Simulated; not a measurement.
Results of a calculation; reference values are marked as such.
Exchange energies: the exact (Fock) value of the Kohn-Sham orbitals and density-functional approximations, as 100 (|E| - |E exact|)/|E exact|, negative where the magnitude is too small. Species: La50+ [He] 2s2 2p3; Au+ [Xe] 4f14 5d10; U64+ [Ar] 3d10; S4+ [Ne] 3s2; Hg2+ [Xe] 4f14 5d10. Code: a radial shooting solver on a logarithmic mesh with Libxc functionals. Model: non-relativistic Kohn-Sham, exchange-only B88, spin-polarised, spherical densities, point nucleus. Every spin shell is full or empty, so the densities are truly spherical. Functionals are evaluated on that one density, not self-consistently.

functional,La50+,Au+,U64+,S4+,Hg2+
exact (hartree),-70.8604,-337.907,-281.418,-23.4958,-344.713
LDA,-9.48,-3.79,-5.34,-8.18,-3.80
B88,-0.31,+0.10,-0.24,+0.05,+0.07
PBE,-1.02,-0.31,-0.75,-0.50,-0.34
revPBE,-0.32,-0.23,-0.53,-0.05,-0.25
RPBE,-0.15,-0.19,-0.47,+0.11,-0.22
PW91,-0.63,+0.08,-0.35,-0.08,+0.05
OPTX,+0.01,+1.91,+1.16,+0.03,+1.91
SOGGA,-4.31,-1.78,-2.62,-3.59,-1.80
EV93,+1.79,-0.48,-0.33,+1.46,-0.50
APBE,+0.19,+0.28,-0.02,+0.67,+0.25
MS2,-0.10,-0.64,-0.90,+0.15,-0.66

Run times: 5 timed runs behind this took 0.05 to 0.2 s of wall time each (median 0.09 s), on one thread (processor not recorded).
